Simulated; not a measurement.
Values are calculated unless marked as measured or tabulated.
Correlation energies from several functionals, in hartree. Species: Ra [Rn] 7s2; K+ [Ar]; I51+ [He]; Ac3+ [Rn]; Lu3+ [Xe] 4f14. Code: a radial shooting solver on a logarithmic mesh with Libxc functionals. Model: non-relativistic Kohn-Sham, r2SCAN, spin-polarised, spherical densities, point nucleus; meta-GGA in the generalised Kohn-Sham scheme. Every spin shell is full or empty, so the densities are truly spherical. Functionals are evaluated on that one density, not self-consistently.

functional       Ra        K+       I51+     Ac3+     Lu3+
PW92        -9.1811   -1.4714   -0.30060  -9.1862  -7.1132
VWN5        -9.2170   -1.4781   -0.30123  -9.2224  -7.1431
Chachiyo    -9.0838   -1.4454   -0.29980  -9.0906  -7.0335
PBE         -5.4283  -0.72571  -0.048217  -5.4278  -4.1317
LYP         -4.7539  -0.77158  -0.050152  -4.7385  -3.7133
PW91        -5.8205  -0.79352  -0.076583  -5.8230  -4.4420
AM05        -8.6609   -1.3386   -0.26183  -8.6722  -6.6873
OP (B88)    -4.6591  -0.74935  -0.083442  -4.6588  -3.6448
TPSS        -5.4267  -0.73009  -0.049246  -5.4254  -4.1313
revTPSS     -5.4745  -0.74645  -0.050997  -5.4680  -4.1660
SCAN        -5.4623  -0.70875  -0.045794  -5.4438  -4.1781
r2SCAN      -5.4825  -0.71561  -0.045794  -5.4648  -4.1938
Tao-Mo      -5.3088  -0.67130  -0.033597  -5.3109  -4.0351

Time and hardware: 5 timed runs behind this needed 0.06 to 0.32 s of wall time each (median 0.29 s), on one thread (processor not recorded).
